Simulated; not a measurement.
A nudged elastic band was laid between two geometries of CH6SSi2 (10 atoms, charge 0, multiplicity 1).

Level of theory: RKS PBE0-D4/6-31G*.

```json
{
  "movable images": "7",
  "climbing image": "yes",
  "spring": "5.0 eV/Å²",
  "optimiser": "quadratic models (default)",
  "start path": "through a guess of the saddle point",
  "force threshold": "0.05 eV/Å",
  "iteration limit": "60",
  "end points": "relaxed"
}
```

First end point:

```xyz
10
Properties=species:S:1:pos:R:3
C -1.339 0.783 -0.769
Si -0.426 -0.509 0.236
Si 1.740 -0.318 0.822
S 1.121 -1.617 -0.794
H -0.629 1.396 -1.333
H -1.921 1.438 -0.112
H -2.025 0.308 -1.478
H -1.338 -1.368 1.037
H 2.338 -1.009 1.994
H 2.564 0.845 0.400
```

Last end point:

```xyz
10
Properties=species:S:1:pos:R:3
C -1.180 0.832 -0.614
Si -0.270 -0.342 0.542
Si 1.757 0.160 1.552
S 1.579 -1.090 -0.532
H -0.547 1.684 -0.884
H -2.064 1.231 -0.102
H -1.520 0.334 -1.528
H -1.071 -1.585 0.740
H 1.685 -1.209 2.226
H 1.713 -0.065 -1.398
```

(1) What changes between the two ends?

(2) Give the energies along the band, and the barrier.

(3) What is the geometry of the highest image?

(4) What are the harmonic wavenumbers there?

## Answers

(1) Bonds broken: Si3–H10. Bonds formed: S4–H10.

(2) The forces met the threshold. The highest image is number 4 of 0 to 8, 1.96 eV above the first end and 0.60 eV above the last; the last end lies 1.36 eV above the first. A vibrational analysis at the climbing image gives one clearly imaginary mode, 781i cm⁻¹: a first-order saddle point. The orbitals stay closed-shell, which can raise the energy where a bond breaks towards radicals; this wasn't checked here.

```tsv
image	path coordinate (Å)	energy (eV)	Si3–H10 (Å)	S4–H10 (Å)
0	0.00	0.00	1.49	3.09
1	0.49	0.04	1.48	3.00
2	0.98	0.52	1.46	2.60
3	1.48	1.44	1.49	2.14
4	1.97	1.96	1.68	1.62
5	2.42	1.86	2.09	1.39
6	2.88	1.64	2.46	1.35
7	3.34	1.40	2.81	1.34
8	3.80	1.36	2.96	1.35
```

(3) 
```xyz
10
Properties=species:S:1:pos:R:3
C -1.343 0.818 -0.709
Si -0.273 -0.387 0.244
Si 1.738 0.215 1.231
S 1.344 -1.271 -0.843
H -0.724 1.605 -1.149
H -2.082 1.286 -0.048
H -1.879 0.309 -1.517
H -1.037 -1.471 0.909
H 1.947 -0.972 2.147
H 2.393 -0.183 -0.262
```

(4) 781i, 138, 156, 192, 299, 417, 493, 526, 585, 645, 693, 753, 809, 826, 911, 1322, 1479, 1483, 1563, 2116, 2283, 3075, 3162, 3177 cm⁻¹.

Run time: 2.6 min on 2 threads of Arm Neoverse V1 (shared host), peak memory 0.18 GiB.
